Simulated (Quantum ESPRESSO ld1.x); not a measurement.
Problem. The californium ion Cf3+, configuration [Rn] 5f8 6d1 (not the ground configuration). Calculated with ld1.x of Quantum ESPRESSO 7.5: scalar-relativistic Kohn-Sham, PBE, spin-unpolarised, spherical densities, point nucleus. Some entries of the table are withheld. Estimate them.

orbital,occ.,eigenvalue (hartree),r(max) (bohr),<1/r> (bohr^-1)
1s,2,-4993.1968,0.0072,139.0
2s,2,-957.9474,0.044,32.76
2p,6,-775.4807,0.038,26.21
3s,2,-247.6477,(1),11.98
3p,6,-197.7997,0.129,10.16
3d,10,-159.0697,0.105,9.354
4s,2,-66.3361,0.276,5.243
4p,6,-50.1170,0.298,4.520
4d,10,-35.3707,0.301,4.080
4f,14,-20.2707,0.259,3.742
5s,2,-16.1220,0.562,2.414
5p,6,-10.9579,0.628,2.058
5d,10,(2),0.703,1.730
6s,2,-3.2567,(3),1.044
6p,6,-1.9965,1.41,(4)
5f,8,-1.3743,0.858,1.208
7s,0,-0.9179,2.72,0.4286
6d,1,-0.9177,1.93,0.5544
7p,0,-0.6523,3.45,0.3398

Solution. 
(1) 3s r(max) (bohr): 0.124
(2) 5d eigenvalue (hartree): -5.9513
(3) 6s r(max) (bohr): 1.17
(4) 6p <1/r> (bohr^-1): 0.8235

Time and hardware: the run behind this took 1.9 s of wall time on one thread (processor not recorded).
